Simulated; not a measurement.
Results at the PBE0-D4/def2-TZVP geometry: HOMO–LUMO gap (ωB97M-V/def2-TZVPP) 11.05 eV; LUMO energy (ωB97M-V/def2-TZVPP) 2.17 eV; HOMO energy (ωB97M-V/def2-TZVPP) -8.88 eV.

Each molecule was computed in one conformer, which needn't be the lowest.

Which molecule gave them?
A. `C=CC(C)C`
B. `COC(=O)C(F)(F)F`
C. `N#CCC1CO1`
D. `SC1CCCCC1`

D. The others give `COC(=O)C(F)(F)F`: 12.95, 1.51, -11.43; `N#CCC1CO1`: 13.19, 2.23, -10.96; `C=CC(C)C`: 12.02, 2.39, -9.63.

Wall-clock times of runs on species here: PBE0-D4/def2-TZVP vibrational analysis (2 runs), 95 s to 3 min each. They ran on 2 to 4 threads of AMD EPYC 7R13 (where recorded), plus one NVIDIA H100 GPU for one of the runs. Some shared hosts and GPUs; development build.
